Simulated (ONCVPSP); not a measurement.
Logarithmic derivatives: cobalt (Co), ONCV

cobalt, optimised norm-conserving Vanderbilt (ONCV), made with ONCVPSP 4.0.1 (PBE, scalar-relativistic). Core [Ar], reference 3d7 4s2. Waves: 4s: rc 1.85 bohr, ncon 4, nbas 8, qcut 4.2 1/bohr, 1 projector; p scattering state at 0.27 Ha: rc 1.75 bohr, ncon 4, nbas 7, qcut 4.8 1/bohr, 2 projectors, debl 0.3 Ha; 3d: rc 1.05 bohr, ncon 5, nbas 9, qcut 18.2 1/bohr, 2 projectors, debl 0.4 Ha. Local part: polynomial inside 0.65 bohr (lpopt 4, dvloc0 0 Ha). Core correction: Teter function, fcfact 3.5, rcfact 1.8.

The phase is arctan(r·R′/R) of the radial function R(r), unwrapped; energies in Ha, scanned from -2 to 5 Ha. A pole is an energy at which the radial function vanishes at the test radius. The pseudo phase is shifted by a multiple of π to meet the all-electron one at the reference energy, and phase errors are pseudo minus all-electron; the curves can meet again beyond the range given. Levels narrower than the energy grid can be missing from the lists of poles.

```csv
channel,radius (bohr),reference energy (Ha),"poles, all-electron","poles, pseudo",unbroken range about the reference energy with phases within 0.05 rad,phase error 1 Ha above the reference energy (rad)
s,1.88,-0.20,2.75,1.70,below 1.0,-0.041
p,1.78,0.27,4.12,"-1.77, 4.42",above -1.5,+0.001
d,1.06,-0.30,1.79,1.79,the whole range,-0.000
```

Note: ghosts flagged at negative energy: s at -278.2 eV, p at -88.4 eV, p at -49.9 eV; GHOST(+) flags only above 600 eV. A true bound ghost makes a file unfit for plane-wave use.

Phases in the s channel:

```csv
E (Ha),all-electron,pseudo
-1.98,1.154,1.128
-1.80,1.117,1.091
-1.62,1.072,1.047
-1.44,1.016,0.992
-1.26,0.945,0.922
-1.08,0.852,0.830
-0.90,0.727,0.707
-0.72,0.556,0.541
-0.54,0.324,0.315
-0.36,0.030,0.027
-0.18,-0.292,-0.292
0.00,-0.583,-0.587
0.18,-0.812,-0.823
0.36,-0.980,-1.000
0.54,-1.103,-1.132
0.72,-1.195,-1.233
0.90,-1.266,-1.312
1.08,-1.322,-1.379
1.26,-1.367,-1.437
1.44,-1.405,-1.491
1.62,-1.436,-1.545
1.80,-1.464,-1.605
1.98,-1.488,-1.680
2.16,-1.510,-1.790
2.34,-1.530,-1.997
2.52,-1.548,-2.534
2.70,-1.566,-3.594
2.88,-1.582,-4.131
3.06,-1.599,-4.333
3.24,-1.615,-4.435
3.42,-1.631,-4.498
3.60,-1.647,-4.541
3.78,-1.664,-4.574
3.96,-1.682,-4.600
4.14,-1.702,-4.621
4.32,-1.723,-4.640
4.50,-1.748,-4.656
4.68,-1.776,-4.671
4.86,-1.809,-4.685
```

Time and hardware: the ONCVPSP run behind this needed 3.9 s of wall time on one thread (processor not recorded).
